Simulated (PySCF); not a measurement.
Run record: geometry optimisation, In(CN)3, `N#[C][In]([C]#N)[C]#N`.

Method: PBE0-D3(BJ)/def2-SVP geometry optimisation, gas phase, def2 core potentials past Kr (PySCF 2.14.0). Start geometry: GFN2-xTB. The input is one job of a driver script: a line of settings, then coordinates in Å.

Input:
```
{"job": {"xc": "PBE0", "basis": "def2-SVP", "d3": "d3bj", "grid": 1, "maxiter": 40, "kind": "geom"}, "charge": 0, "multiplicity": 1}
In    -0.004480     0.003630    -0.009050
C      2.189870     0.016610    -0.002240
N      3.333210     0.015940     0.004160
C     -1.114030     1.897380    -0.012490
N     -1.690660     2.884960    -0.010480
C     -1.079280    -1.909450     0.008510
N     -1.634630    -2.909080     0.021600
```

Q: What does the run print?

A: 
```
step   0  E = -468.08905301  max force = 0.069758
step   1  E = -468.09851703  max force = 0.003784
step   2  E = -468.09869666  max force = 0.000775
step   3  E = -468.09870715  max force = 0.000312
optimisation converged
```

Energies in Eh; «max force» is the largest Cartesian gradient component in Eh/bohr.

Q: How much energy does the optimisation release, in kcal/mol?

A: E(step 0) − E(last step) = 0.009654 Eh, which is 6.1 kcal/mol.

Q: Give the first gradient maximum in eV/Å.

A: With 1 Eh/bohr = 51.422 eV/Å, 3.587 eV/Å.

Main results: final energy -468.09871 Eh after 3 steps; dipole 0.04 D.

Q: Give the final coordinates.

A: 0.085 Å rms from the input after alignment:
```
atom  x, y, z in Å
In1   -0.0044    0.0023    0.0030
C2     2.0906    0.0169   -0.0011
N3     3.2511    0.0196   -0.0012
C4    -1.0632    1.8101   -0.0111
N5    -1.6472    2.8129   -0.0160
C6    -1.0315   -1.8237    0.0098
N7    -1.5954   -2.8380    0.0167
```

Q: How long does this job take on one thread, x86-64 server (shared host)?

A: About 21 s.
Labels such as C1 count atoms from 1, the log's own numbers from 0.

Time and hardware: the PBE0-D3(BJ)/def2-SVP geometry optimisation behind this (7 atoms in its input) needed 21 s (wall time) on one thread (processor not recorded).
